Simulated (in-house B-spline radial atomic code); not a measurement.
Ionisation energies along the 67-electron series, configuration [Kr] 4d10 4f14 5s2 5p5, as differences of self-consistent energies. NIST's values go from ground level to ground level; the uncertainty of those that are theory runs from under 0.1 % in few-electron ions to several per cent in heavy many-electron ones. Computed with an all-electron radial atomic-structure program (B-spline basis): non-relativistic Hartree-Fock, average of the configuration, point nuclei.

For ions that NIST doesn't list, the configuration is carried over from the isoelectronic series.

This level leaves out relativity, spin-orbit splitting included, which matters for heavy ions.

```
  ion     configuration after  ionisation energy (eV)  IE/(q+1)² (eV)  -ε less Coulomb ΔSCF (eV)  tabulated value (eV)  computed minus tabulated (eV)
 U25+  [Kr] 4d10 4f14 5s2 5p4                   739.9          1.0945                     0.5119                   770                          -30.1
Np26+  [Kr] 4d10 4f14 5s2 5p4                   784.3          1.0759                    0.51118                   810                          -25.7
Pu27+  [Kr] 4d10 4f14 5s2 5p4                   829.9          1.0585                    0.51062                   850                          -20.1
Am28+  [Kr] 4d10 4f14 5s2 5p4                   876.6          1.0423                    0.51019                   900                          -23.4
Cm29+  [Kr] 4d10 4f14 5s2 5p4                   924.4          1.0271                    0.50988                   950                          -25.6
Bk30+  [Kr] 4d10 4f14 5s2 5p4                   973.3          1.0128                    0.50966                  1000                          -26.7
Cf31+  [Kr] 4d10 4f14 5s2 5p4                  1023.4         0.99941                    0.50954                  1050                          -26.6
Es32+  [Kr] 4d10 4f14 5s2 5p4                  1074.6         0.98675                     0.5095                  1100                          -25.4
Fm33+  [Kr] 4d10 4f14 5s2 5p4                  1126.9         0.97479                    0.50952                  1150                          -23.1
Md34+  [Kr] 4d10 4f14 5s2 5p4                  1180.3         0.96349                    0.50961                  1210                          -29.7
No35+  [Kr] 4d10 4f14 5s2 5p4                  1234.8         0.95277                    0.50975                  1260                          -25.2
Lr36+  [Kr] 4d10 4f14 5s2 5p4                  1290.4         0.94261                    0.50994                  1320                          -29.6
Rf37+  [Kr] 4d10 4f14 5s2 5p4                  1347.2         0.93295                    0.51017                     -                              -
Db38+  [Kr] 4d10 4f14 5s2 5p4                  1405.0         0.92376                    0.51044                     -                              -
Sg39+  [Kr] 4d10 4f14 5s2 5p4                  1464.0           0.915                    0.51074                     -                              -
```

Cost: 30 timed runs behind this took 0.06 to 0.23 s of wall time each (median 0.11 s), on one thread (processor not recorded).
